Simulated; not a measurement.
Reactions of FH$_{5}$OSSi$_{2}$ (`O[SiH2][SiH](F)S`).

Gas-phase electronic energies from the program, PBE0-D4/def2-TZVP geometries. CBS: MP2 limit from def2 TZ/QZ plus the TZ coupled-cluster correction, frozen cores. This one scheme is used for every species. Functionals use def2-TZVPP. B3LYP here is the variant with VWN-RPA as its local correlation; programs differ in this. def2 core potentials past Kr. For As, Ge, In outer-core shells are correlated without core-valence functions, which leaves a few kJ/mol of doubt a bond. Scalar relativity is left out up to krypton. One conformer a species, not always the lowest. Close contacts that the SMILES don't draw, and that count in the energies: S···B 2.08 Å in `B[SiH](F)S`.

```csv
reaction,CCSD/CBS(def2) (kJ/mol),B3LYP-D4 (kJ/mol),MP2/CBS(def2) (kJ/mol),CCSD(T)/CBS(def2) (kJ/mol)
`O[SiH2][SiH](F)S` + `C=C(C)Cl` → `O[SiH2][SiH2]S` + `C/C(Cl)=C/F`,224,212,231,221
`O[SiH2][SiH](F)S` + `NC([SiH3])[AsH2]` → `N[SiH2][SiH](F)S` + `OC([SiH3])[AsH2]`,56,50,59,55
`O[SiH2][SiH](F)S` + `[OH][InH2]` → `O[SiH2][SiH](O)S` + `[F][InH2]`,0,-5,1,1
`O[SiH2][SiH](F)S` + NH₃ → `N[SiH](F)S` + silanol,-88,-80,-92,-84
`O[SiH2][SiH](F)S` + `N=C(O)CO` → `O[SiH2][SiH](O)F` + `N=C(S)CO`,-32,-31,-39,-34
`O[SiH2][SiH](F)S` + `NC(F)[SiH3]` → `NC(F)[SiH2]O` + `F[SiH]([SiH3])S`,-13,-12,-12,-13
`O[SiH2][SiH](F)S` + `CO[Si](F)(Cl)Cl` → `O[SiH2][Si](F)(Cl)Cl` + `CO[SiH](F)S`,0,0,0,1
`O[SiH2][SiH](F)S` + `B[SiH2]C` → `B[SiH](F)S` + `C[SiH2][SiH2]O`,-1,-10,-18,-10
`O[SiH2][SiH](F)S` + `[SH][Ge][Cl]` → `O[SiH2][SiH](F)Cl` + `[SH][Ge][SH]`,-19,-15,-21,-19
`O[SiH2][SiH](F)S` + H₂ → `O[SiH2][SiH2]F` + H₂S,44,51,60,51
```

Largest T1 diagnostic: 0.017, for `[OH][InH2]`.

Wall times of runs on species here (2 to 12 atoms): PBE0-D4/def2-TZVPP single point (31 runs), 0.05 to 5.5 s each; PBE0-D4/def2-TZVP vibrational analysis (19 runs), 0.15 s to 3.4 min each. They ran on 2 to 4 threads of various AMD EPYC, Arm Neoverse and Intel Xeon processors (where recorded). Some hosts were shared, so the times are rough. The program was a development build.
